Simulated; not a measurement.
Reaction (substitution at a C–C bond): `CBOC(C)=O` + `C[O][GaH][OH]` → `C[O][GaH][O]C` + `CBOC=O`

Gas-phase electronic energies from the program, PBE0-D4/def2-TZVP geometries. CBS: MP2 limit from def2 TZ/QZ plus the TZ coupled-cluster correction, frozen cores. Functionals use def2-TZVPP. B3LYP here is the variant with VWN-RPA as its local correlation; programs differ in this. HSE06 is defined as in plane-wave codes. For Ga outer-core shells are correlated without core-valence functions, which leaves a few kJ/mol of doubt a bond. Scalar relativity is left out up to krypton. One conformer a species, not always the lowest.

```
             level  ΔE (kcal/mol)  difference from CCSD(T)/CBS
       LDA (SPW92)           23.1                          0.6
         revPBE-D4           21.1                         -1.4
           BLYP-D4           19.8                         -2.7
         r2SCAN-D4           22.5                          0.0
            B97M-V           22.3                         -0.2
           PBE0-D4           22.2                         -0.3
          B3LYP-D4           20.6                         -1.9
        r2SCANh-D4           22.7                          0.2
        r2SCAN0-D4           22.9                          0.4
          HSE06-D4           22.2                         -0.3
          BHLYP-D4           21.1                         -1.4
      CAM-B3LYP-D4           21.3                         -1.2
           ωB97X-V           21.6                         -0.9
           ωB97M-V           22.3                         -0.2
            B2PLYP           21.3                         -1.2
               PBE           21.3                         -1.2
            revPBE           20.7                         -1.8
              BLYP           19.6                         -2.9
            r2SCAN           22.5                          0.0
              PBE0           22.2                         -0.3
             B3LYP           20.5                         -2.0
           r2SCANh           22.7                          0.2
             HSE06           22.1                         -0.4
             BHLYP           21.2                         -1.3
           LC-ωPBE           22.6                          0.1
RPA@PBE/def2-TZVPP           19.8                         -2.7
       HF/def2-SVP           18.3                         -4.2
      MP2/def2-SVP           20.8                         -1.7
     CCSD/def2-SVP           19.4                         -3.1
  CCSD(T)/def2-SVP           19.4                         -3.1
     HF/def2-TZVPP           20.3                         -2.2
    MP2/def2-TZVPP           22.8                          0.3
SCS-MP2/def2-TZVPP           21.4                         -1.1
   CCSD/def2-TZVPP           21.6                         -0.9
CCSD(T)/def2-TZVPP           21.7                         -0.8
     HF/def2-QZVPP           20.3                         -2.2
    MP2/def2-QZVPP           23.3                          0.8
SCS-MP2/def2-QZVPP           21.9                         -0.6
      HF/CBS(def2)           20.3                         -2.2
    CCSD/CBS(def2)           22.4                         -0.1
       CCSD(T)/CBS           22.5                            0
```

What do rigid-rotor, harmonic-oscillator terms from PBE0-D4/def2-TZVP frequencies (298.15 K, 1 bar) make of the CCSD(T)/CBS value? (Best estimate.)

The program gave: ΔZPE = +0.1 kcal/mol, ΔH = +22.8 kcal/mol, ΔS = 10 J/(mol·K), ΔG = +22.1 kcal/mol.

Largest T1 diagnostic among the species: 0.015.

At CCSD(T), def2-SVP lies −3.1 kcal/mol from the extrapolated value and def2-TZVPP −0.8 kcal/mol. From BLYP to BHLYP (50 % exact exchange), in def2-TZVPP and without D4, ΔE moves by +1.6 kcal/mol.

CCSD(T)/CBS has its own doubt, a few kJ/mol and more with outer-core shells, so smaller differences from it don't rank the levels.

Wall-clock times of runs on species here (9 to 13 atoms): revPBE-D4/def2-TZVPP single point (4 runs), 1.2 to 2.5 s each on 2 to 4 threads; LC-wPBE/def2-TZVPP single point (3 runs), 2.3 to 3.2 s each on 2 to 4 threads; B3LYP-D4/def2-TZVPP single point (4 runs), 2.8 to 6 s each on 2 to 4 threads; CCSD(T)/def2-SVP single point (4 runs), 3.4 to 14 s each on 2 to 4 threads; MP2/def2-QZVPP single point (3 runs), 16 to 30 s each on 2 to 4 threads; CCSD(T)/def2-TZVPP single point (4 runs), 7.5 s to 5.8 min each on 2 to 4 threads, plus one NVIDIA H100 GPU for one of the runs. They ran on various AMD EPYC, Arm Neoverse and Intel Xeon processors. The hosts and some GPUs were shared, so the times are rough. The program was a development build.
